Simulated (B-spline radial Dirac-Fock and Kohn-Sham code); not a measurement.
# 5p3/2 photoionisation of Pa⁵⁺ near threshold

System: the Pa⁵⁺ ion, configuration 1s2 2s2 2p6 3s2 3p6 3d10 4s2 4p6 4d10 4f14 5s2 5p6 5d10 6s2 6p6. The computed 5p3/2 threshold is 261.4 eV; without correlation, outer thresholds are uncertain by 1 to 2 eV.

Input of the calculation (task.json; shells as n, l, electrons):

```json
{"items": [{
  "Z": 91,
  "q": 5,
  "cfg": [[1, 0, 2], [2, 0, 2], [2, 1, 6], [3, 0, 2], [3, 1, 6], [3, 2, 10], [4, 0, 2], [4, 1, 6], [4, 2, 10], [4, 3, 14], [5, 0, 2], [5, 1, 6], [5, 2, 10], [6, 0, 2], [6, 1, 6]],
  "A": 231,
  "rrms": 5.6995,
  "do": ["binding", "quiet", "photo", "scan"],
  "hv": [32.5, 105.0, 1000, 1100.0, 1660.0, 2000, 2984.4, 6000, 13700.0, 25200.0, 25300.0, 30000, 59318.2, 80000, 100000, 118000.0]
}]}
```

Launch: `python xray_run.py task.json out`

The computed values come from an atomic code on a B-spline grid: a relativistic central-field model (Hartree-Slater potential of the initial state, Latter tail, multipole expansion of the photon field, Dirac-Fock thresholds). Interchannel coupling and autoionising resonances are not included, so magnitudes near threshold are approximate.

```
kinetic energy (eV)  σ (Mb)      β
                1.5   0.274  -0.72
                1.9   0.274  -0.71
                2.3   0.273  -0.71
                2.9   0.272  -0.71
                3.7   0.271  -0.71
                4.6   0.270  -0.70
                5.7   0.268  -0.70
                7.2   0.266  -0.69
                9.0   0.263  -0.69
               11.2   0.260  -0.68
               14.0   0.257  -0.67
               17.5   0.252  -0.66
               21.9   0.247  -0.65
               27.4   0.240  -0.63
               34.2   0.233  -0.60
               42.8   0.225  -0.56
               53.5   0.216  -0.51
               66.9   0.206  -0.44
               83.7   0.195  -0.35
              104.7   0.183  -0.25
              130.9   0.169  -0.12
              163.6   0.155   0.01
              204.6   0.140   0.16
              255.8   0.125   0.33
              319.9   0.109   0.49
              400.0  0.0936   0.66
```

The cross section shows no minimum in this range. It is largest at the lowest energy, 0.274 Mb. β ranges from -0.72 (at 1.5 eV) to 0.66.
